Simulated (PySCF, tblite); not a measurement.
Isomers of C4H6ClO2Si (doublet state), one GFN2-xTB conformer each. Single-point energies are computed at B3LYP/pcH-1 (PySCF, gas phase, no added dispersion term), electronic only. GFN2-xTB treats the open shell by occupation alone, and not every SCF solution was tested for stability.

Problem. Rank them by B3LYP/pcH-1 energy, lowest first (kJ/mol).
A. `[H]/[C:1]=[CH:2]\[C@@H:3]1[CH2:4][O:5][Si@H:6]([Cl:7])[O:8]1` (doublet state) with C1–C2–C3–C4 -117°, C2–C3–C4–O5 -96°, C3–C4–O5–Si6 -21°, C4–O5–Si6–Cl7 131°, O5–Si6–O8–C3 3°
B. `[CH2:1]=[CH:2][C@H:3]1[CH2:4][O:5][Si:6]([Cl:7])[O:8]1` (doublet state) with C1–C2–C3–C4 121°, C2–C3–C4–O5 100°, C3–C4–O5–Si6 15°, C4–O5–Si6–Cl7 -125°, O5–Si6–O8–C3 -7°

Solution. B (0.0), A (96.1).

GFN2-xTB itself gives, in the same order: 0.0, 71.6. Both levels put the same isomer lowest.

Problem. What happens when harmonic zero-point energies from GFN2-xTB frequencies are added?

Solution. 
```csv
SMILES,ZPE (kJ/mol),electronic (kJ/mol),with ZPE (kJ/mol)
C=C[C@H]1CO[Si](Cl)O1,255.0,0.0,0.0
[H]/[C]=C\[C@@H]1CO[Si@H](Cl)O1,242.2,96.1,83.4
```

The zero-point energies span 12.8 kJ/mol. The order is unchanged.

Wall time of the runs with 14 atoms in the input: PySCF (2 runs), 1.7 to 2.4 min each. They ran on one thread of Arm Neoverse N1 or Arm Neoverse V2. Each time covers all that its run computed. The hosts were shared, so the times are rough.
